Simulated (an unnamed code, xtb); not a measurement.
## C5H7N3S: 11 structures ranked

11 gas-phase structures of C5H7N3S, from a drawn sample of its isomers (lower ones may exist). Each was relaxed with GFN2-xTB; where two conformers were screened, the lower at r2SCAN-D4/def2-SVP is listed:

A. `CSc1ncc(C)nn1`, a singlet
B. `CSc1cc(C)nnn1`, a singlet
C. `C=Cn1ncc(SC)n1`, a singlet
D. `C/N=C\Cc1ncsn1`, a singlet
E. `[H]/N=C\Cc1n[nH]cc1S`, a singlet
F. `CSc1cnc(C)nn1`, a singlet
G. `CSc1ncnnc1C`, a singlet
H. `CC/C=N\c1cnsn1`, a singlet
I. `[H]/N=C\[C@H](S)n1ccnc1`, a singlet
J. `[H]/N=C/Cc1n[nH]cc1S`, a singlet
K. `[H]/N=C/c1c[nH]nc1SC`, a singlet

Question: Estimate their order in r2SCAN-D4/def2-SVP energy at these geometries, lowest first.

Answer: Calculated order at r2SCAN-D4/def2-SVP: K (0.000), G (0.019), J (0.027), I (0.122), H (0.155), F (0.161), E (0.175), D (0.214), A (0.222), C (0.585), B (0.861) eV. Less than 1 kcal/mol parts K and G; G and J; I and H; H and F; F and E; E and D; D and A, so the order within those pairs means little. CCSD(T)/def2-SVP + ΔMP2/def2-TZVPP after further relaxation puts H lowest instead.

Energies above the lowest of each column, in eV; the last columns are at PBE-D3(BJ)/def2-SVP geometries and were run for some of them only (a dash: not run or not comparable):

```
structure  GFN2-xTB  HF/STO-3G  r2SCAN-D4/def2-SVP  PBE-D3(BJ)/def2-SVP  CCSD(T)/def2-SVP + ΔMP2/def2-TZVPP
        K     0.752      0.690               0.000                0.037                               0.191
        G     0.295      0.000               0.019                0.054                               0.235
        J     0.687      1.156               0.027                0.000                               0.239
        I     0.399      1.132               0.122                0.115                               0.177
        H     0.000      0.675               0.155                0.129                               0.000
        F     0.393      0.021               0.161                0.189                                   –
        E     0.753      1.096               0.175                    –                                   –
        D     0.107      0.524               0.214                    –                                   –
        A     0.455      0.050               0.222                    –                                   –
        C     0.677      0.828               0.585                    –                                   –
        B     0.924      0.592               0.861                    –                                   –
```

CCSD(T)/def2-SVP + ΔMP2/def2-TZVPP puts H lowest of those it was run on; HF/STO-3G picks G, r2SCAN-D4/def2-SVP picks K, PBE-D3(BJ)/def2-SVP picks J. CCSD(T)/def2-SVP + ΔMP2/def2-TZVPP orders those it was run on as H (0.000), I (0.177), K (0.191), G (0.235), J (0.239) eV. Less than 1 kcal/mol parts I and K; G and J, so the order within those pairs means little. Flexible structures stand in one conformer each, not always the lowest. Frequencies (GFN2-xTB) were run for G, H, I, J, K alone. The ΔMP2 step shifts differences by up to 0.373 eV, which makes them less sure. ΔMP2 is the change of the MP2 energy from the smaller to the larger basis.

Over these structures GFN2-xTB departs from r2SCAN-D4/def2-SVP by 0.223 eV on average once a common shift is removed. The r2SCAN-D4/def2-SVP energy: about 3.3 s on a shared host (unnamed code).

Hardware used for the timed runs behind this: 4 threads of Arm Neoverse V1. The machines were shared with other jobs. The unnamed code was a development build.
